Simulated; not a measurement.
Results of a calculation; reference values are marked as such.
Exchange energies: the exact (Fock) value of the Kohn-Sham orbitals and density-functional approximations, as 100 (|E| - |E exact|)/|E exact|, negative where the magnitude is too small. Species: Rf3+ [Rn] 5f14 7s1; Kr [Kr]; Tc [Kr] 4d5 5s2; Cr [Ar] 3d5 4s1. Code: a radial shooting solver on a logarithmic mesh with Libxc functionals. Model: non-relativistic Kohn-Sham, exchange-only B88, spin-polarised, spherical densities, point nucleus. Every spin shell is full or empty, so the densities are truly spherical. Functionals are evaluated on that one density, not self-consistently.

| functional | Rf3+ | Kr | Tc | Cr |
|---|---|---|---|---|
| exact (hartree) | -527.256 | -93.7211 | -124.256 | -47.5849 |
| LDA | -3.35 | -5.51 | -5.14 | -6.41 |
| B88 | +0.07 | +0.08 | +0.06 | +0.36 |
| revPBE | -0.24 | -0.21 | -0.24 | +0.14 |
| RPBE | -0.21 | -0.14 | -0.18 | +0.24 |
| PW91 | +0.06 | +0.04 | +0.03 | +0.29 |
| OPTX | +2.22 | +0.89 | +1.08 | +0.70 |
| WC | -0.53 | -0.95 | -0.89 | -0.93 |
| SOGGA | -1.60 | -2.52 | -2.38 | -2.71 |
| G96 | +0.50 | +0.34 | +0.36 | +0.54 |
| EV93 | -0.55 | -0.01 | -0.16 | +0.83 |
| APBE | +0.21 | +0.44 | +0.39 | +0.85 |
| SCAN | 0.00 | +0.27 | +0.22 | +0.53 |
| MVS | +0.04 | +0.06 | +0.05 | +0.12 |

Time and hardware: 4 timed runs behind this needed 0.24 to 0.5 s of wall time each, on one thread (processor not recorded).
